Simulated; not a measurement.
Pa LXXXII, 10 electrons, occupied as [He] 2s2 2p5.75 3p0.25 (fractional occupations, a model configuration). Calculated with a radial shooting solver on a logarithmic mesh with Libxc functionals: Dirac Kohn-Sham, PBE, spin-unpolarised, spherical densities, point nucleus; open shells fill j = l - 1/2 first.

Unscreened Slater integrals over Kohn-Sham orbitals (hartree). Large and small components are both included. Empty in this configuration: 3s1/2.

integral,value
"F0(3p1/2,3p1/2)",7.0742
"F0(3p1/2,2p3/2)",9.1456
"G2(3p1/2,2p3/2)",1.0374
"F0(3p1/2,2p1/2)",9.5788
"G0(3p1/2,2p1/2)",1.1971
"F0(3p1/2,2s1/2)",9.1024
"G1(3p1/2,2s1/2)",0.81049
"F0(3p1/2,3s1/2)",6.7760
"G1(3p1/2,3s1/2)",4.0813
"F0(2p3/2,2p3/2)",16.399
"F2(2p3/2,2p3/2)",7.7996
"F0(2p3/2,2p1/2)",17.884
"G2(2p3/2,2p1/2)",7.3947
"F0(2p3/2,2s1/2)",16.091
"G1(2p3/2,2s1/2)",9.1203
"F0(2p3/2,3s1/2)",8.4938
"G1(2p3/2,3s1/2)",0.89880
"F0(2p1/2,2p1/2)",20.035
"F0(2p1/2,2s1/2)",17.542
"G1(2p1/2,2s1/2)",8.6611
"F0(2p1/2,3s1/2)",8.8206
"G1(2p1/2,3s1/2)",0.92239
"F0(2s1/2,2s1/2)",16.077
"F0(2s1/2,3s1/2)",8.5002
"G0(2s1/2,3s1/2)",0.86839
"F0(3s1/2,3s1/2)",6.5449

Time and hardware: the run behind this took 0.06 s of wall time on one thread (processor not recorded).
